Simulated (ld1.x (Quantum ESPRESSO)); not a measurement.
## How hard is this tungsten (W) TM potential?

* Element: tungsten
* Generator: ld1.x (Quantum ESPRESSO) 7.5
* Type: norm-conserving Troullier–Martins (Kleinman–Bylander form)
* Functional: PBE
* Relativity: fully relativistic
* Frozen core: [Xe] 4f14
* Valence charge: 6
* Reference configuration: 5d4 6s1.75 6p0.25
* Partial waves: 6p (bound): rc 3.70 bohr; 5d (bound): rc 1.95 bohr; 6s (bound): rc 2.20 bohr
* Local potential: the s channel
* Core correction: a·sin(br)/r model core inside 1.45 bohr

Open shells are filled in proportion to 2j + 1 (rel_dist='average').

The pseudo-atom Hamiltonian at the reference potential is diagonalised in spherical Bessel functions j_l(qr) that vanish at 20 bohr, with q² up to the cutoff. All-electron valence levels (Ry): 6p1/2 -0.1427, 6p3/2 -0.1065, 5d3/2 -0.3898, 5d5/2 -0.3358, 6s -0.4407.

**Question.** How do the lowest levels (Ry) of each channel move with the cutoff, and are there ghosts?

**Answer.**

```
cutoff (Ry)  p1/2 #1  p3/2 #1  d3/2 #1  d5/2 #1  d5/2 #2     s #1     s #2    f #1    f #2  Σ f·Δε (mRy)
          8  -0.1426  -0.1064  -0.0260  -0.0298   0.0595  -0.4301  -0.0135  0.0953  0.2156        1335.1
         12  -0.1426  -0.1065  -0.1633  -0.1575   0.0486  -0.4367  -0.0141  0.0953  0.2156         797.3
         18  -0.1427  -0.1065  -0.3331  -0.2959   0.0452  -0.4394  -0.0143  0.0953  0.2156         188.8
         30  -0.1427  -0.1065  -0.3876  -0.3346   0.0447  -0.4404  -0.0144  0.0953  0.2156           7.0
         40  -0.1427  -0.1065  -0.3898  -0.3357   0.0447  -0.4406  -0.0144  0.0953  0.2156           0.5
         50  -0.1427  -0.1065  -0.3898  -0.3358   0.0447  -0.4407  -0.0144  0.0953  0.2156           0.3
        400  -0.1427  -0.1065  -0.3898  -0.3358   0.0447  -0.4407  -0.0145  0.0953  0.2156           0.0
```

Result: no extra level below or beside the all-electron valence levels (p1/2, p3/2, d3/2, d5/2, s, f tested); 10 mRy is reached at 30 Ry and 1 mRy at 40 Ry.

The calculation behind this needed 2.5 s of wall time on one thread (processor not recorded).
